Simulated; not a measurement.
Two isomers of CH7FSSi2: A = `C[SiH2]S[SiH2]F`, B = `C[Si](F)([SiH3])S`.

Isolated molecules relaxed with PBE0-D4/def2-TZVP; ΔE leaves out vibrations. CCSD(T)/CBS adds triple-zeta CCSD(T) − MP2 to the extrapolated MP2 energy (def2 sets, frozen cores). Functionals use def2-TZVPP. B3LYP here is the variant with VWN-RPA as its local correlation; programs differ in this. One conformer a species, not always the lowest.

A:

Z-matrix (Å, degrees):
```
C
Si 1 1.860
H 1 1.092 2 110.6
H 1 1.093 2 110.3 3 120.1
H 1 1.092 2 110.4 3 -119.9
S 2 2.156 1 111.5 3 58.5
H 2 1.485 1 111.6 3 -58.5
H 2 1.487 1 110.9 3 179.1
Si 6 2.109 2 98.6 1 81.3
F 9 1.602 6 111.2 2 -63.4
H 9 1.479 6 107.2 2 178.5
H 9 1.480 6 111.6 2 54.8
```

B:

Z-matrix (Å, degrees):
```
C
Si 1 1.856
H 1 1.092 2 110.7
H 1 1.093 2 110.3 3 120.1
H 1 1.093 2 110.5 3 -120.3
F 2 1.608 1 108.2 3 -177.2
Si 2 2.341 1 115.4 3 -56.9
S 2 2.133 1 106.4 3 64.5
H 7 1.488 2 109.3 1 171.7
H 7 1.488 2 111.7 1 -67.6
H 7 1.487 2 109.1 1 52.9
H 8 1.344 2 94.9 1 -170.9
```

Which is lower in electronic energy at CCSD(T)/CBS, and by how much? (Best estimate.)

The program gave: A, by 61.6 kJ/mol.

Give E(B) − E(A) in kJ/mol with ωB97M-V, CCSD(T)/def2-TZVPP, PBE-D4, B2PLYP, B3LYP-D4, r2SCAN-D4, CCSD/def2-TZVPP. (An estimate is asked.)

The program gave: ωB97M-V 62.7, CCSD(T)/def2-TZVPP 58.9, PBE-D4 47.1, B2PLYP 60.9, B3LYP-D4 56.0, r2SCAN-D4 56.2, CCSD/def2-TZVPP 59.4. None reverses the order clearly.

Largest T1 diagnostic: 0.012.

From PBE to PBE0 (25 % exact exchange), in def2-TZVPP and without D4, E(B) − E(A) moves by +5.7 kJ/mol.

Wall times of runs on species here (12 atoms): PBE-D4/def2-TZVPP single point (2 runs), 2.7 to 2.8 s each; B3LYP-D4/def2-TZVPP single point (2 runs), 6 to 6.5 s each; wB97M-V/def2-TZVPP single point (2 runs), 12 to 14 s each; CCSD(T)/def2-TZVPP single point (2 runs), 3 to 3.6 min each. They ran on 4 threads of Arm Neoverse V2 (where recorded). Some hosts were shared with other jobs. The program was a development build.
